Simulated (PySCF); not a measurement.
## Assigning NMR signals

Bonds (- single, = double, # triple, : aromatic): C1-N2 1.435 Å, N2:C3 1.353 Å, C3:C4 1.371 Å, C4:C5 1.413 Å, C5-C6 1.451 Å, C6=O7 1.206 Å, C5:N8 1.335 Å, N8:N2 1.315 Å. C1 carries H9, H10, H11; C3 carries H12; C4 carries H13; C6 carries H14.

Computational details: geometry: GFN2-xTB, NMR shieldings at PBE0/pcSseg-1/GIAO, in PySCF (isolated molecule, no relativistic terms, averaged over atoms made equivalent by symmetry, fast rotation or ring inversion, a single conformation).

Shifts are taken against calculated references (same method and geometry level): 13C (σref 186.93) and 1H (σref 31.72) against TMS.

**Question.** Assign these signals to the numbered atoms. 13C{1H} NMR (computed): δ 191.1, 157.6, 135.3, 113.6, 40.0.

**Answer.** 
191.1 → C6, aldehyde carbonyl carbon: the double bond to the heteroatom, with no lone-pair donor beside it, deshields it most
157.6 → C5, substituted aromatic carbon next to a ring nitrogen
135.3 → C3, aromatic CH next to a ring nitrogen
113.6 → C4, aromatic CH
40.0 → C1, methyl carbon bonded to N: the inductive effect lowers its shielding

**Question.** Assign these signals to the numbered atoms. 1H NMR (400 MHz, computed): δ 10.22 (s, 1H), 7.31 (m, 1H), 7.07 (m, 1H), 4.04 (s, 3H).

**Answer.** 
| δ (ppm) | atoms | environment | reason |
| --- | --- | --- | --- |
| 10.22 | H14 | hydrogen on an aldehyde carbonyl carbon | the C=O anisotropy and electron withdrawal place aldehyde protons far downfield |
| 7.31 | H12 | hydrogen on an aromatic CH next to a ring nitrogen | it sits in the deshielding region of the aromatic ring current |
| 7.07 | H13 | hydrogen on an aromatic CH | the ring current deshields protons in the ring plane |
| 4.04 | H9/H10/H11 | hydrogen on a methyl carbon bonded to N | its carbon carries N, hence the downfield position |

Shifts are as computed. Against solution values, carbons near 30 ppm lie about +3 ppm off and those near 130 ppm about +5 ppm. Of 1211 compounds with measured shifts, 218 miss one by over three times the rms of a fit or turn the order of signals round; such compounds aren't used in these exercises. Multiplicities follow the n + 1 count of equivalent neighbours, as no J values were calculated; m marks all less simple cases, F and P coupling included.

Cost: the PBE0/pcSseg-1 NMR shielding run behind this (14 atoms in its input) took 16 s on one thread (processor not recorded).
